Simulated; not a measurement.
Results of a calculation; reference values are marked as such.
Task: The mean radii <r> (bohr) of the occupied orbitals of an atom or ion are listed with their occupations. Code: a radial shooting solver on a logarithmic mesh with Libxc functionals. Model: scalar-relativistic Kohn-Sham, LB94 model potential, spin-polarised, spherical densities, finite nucleus; Fermi nuclear charge, rms radius of each element as measured or else 0.836 A^(1/3) + 0.57 fm.

orbital  occ.      <r>
1s down     1  0.01321
1s up       1  0.01321
2s down     1  0.05540
2s up       1  0.05540
2p down     3  0.05190
2p up       3  0.05190
3s up       1   0.1430
3s down     1   0.1430
3p up       3   0.1476
3p down     3   0.1476
3d up       5   0.1344
3d down     5   0.1344
4s up       1   0.3095
4s down     1   0.3095
4p up       3   0.3341
4p down     3   0.3342
4d up       5   0.3459
4d down     5   0.3461
4f up       7   0.3395
4f down     7   0.3397
5s down     1   0.6367
5s up       1   0.6374
5p up       3   0.7202
5p down     3   0.7185
5d up       5   0.8432
5d down     5   0.8390
6s up       1    1.406
6s down     1    1.408
6p up       3    1.751
6p down     3    1.774
5f up       6    1.351

Name the element and its charge. Open shells, if any, are filled with parallel spins first.

Result: Z = 94, plutonium, charge +2: Pu2+ in [Rn] 5f6. The 1s radius gives Z: for a bare nucleus <r> = (2 gamma + 1)/(2Z) with gamma = sqrt(1 - (Z/c)^2), 0.01306 bohr for Z = 94, and screening makes it slightly larger (0.01321 here). The occupations add up to 92, and the charge is Z minus that.

Run time: the calculation behind this needed 3.6 s of wall time on one thread (processor not recorded).
